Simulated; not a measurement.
Q: Numerical settings for neutral flerovium, [Rn] 5f14 6d10 7s2 7p2. Calculated with a radial shooting solver on a logarithmic mesh with Libxc functionals: Dirac Kohn-Sham, PBE, spin-unpolarised, spherical densities, finite nucleus; open shells are shared between the two j in proportion to 2j + 1; Fermi nuclear charge, rms radius 6.1 fm (estimated from 0.836 A^(1/3) + 0.57 fm). The defaults (mesh step 0.008 in ln r, mesh end at 40 bohr or more with all orbitals vanishing there, Anderson mixing 0.5 over 9 steps, residual threshold near 1e-9 with the energy settled to 1e-9 hartree or 1e-11 of itself, here a cap of 53 iterations) give E = -49746.049 hartree and 7p3/2 at -2.522 eV in 15 iterations. Run on one thread of a shared host, so times are rough (Intel(R) Xeon(R) Platinum 8488C): 0.28 s of CPU time, 0.28 s wall, 15 iterations on 2440 mesh points. One setting is changed at a time: mesh step in ln r 0.005; mesh step in ln r 0.03; mesh step in ln r 0.08; mesh end (bohr) 400; mesh end (bohr) 1; residual threshold 1e-13; residual threshold 0.001; mixing 0.2; linear mixing, mixing 0.5; linear mixing, mixing 0.05; mixing history 2; iteration cap 5. Which runs fail to converge, and which converge to a wrong energy?

A: Not converged within the cap: mesh step in ln r 0.08; linear mixing, mixing 0.05; iteration cap 5. Settled on a wrong energy, with an occupied level pushed above zero by the early mesh end: mesh end (bohr) 1 (+597 hartree). Apart from these: no run marked as converged misses the energy by more than 1 mhartree.
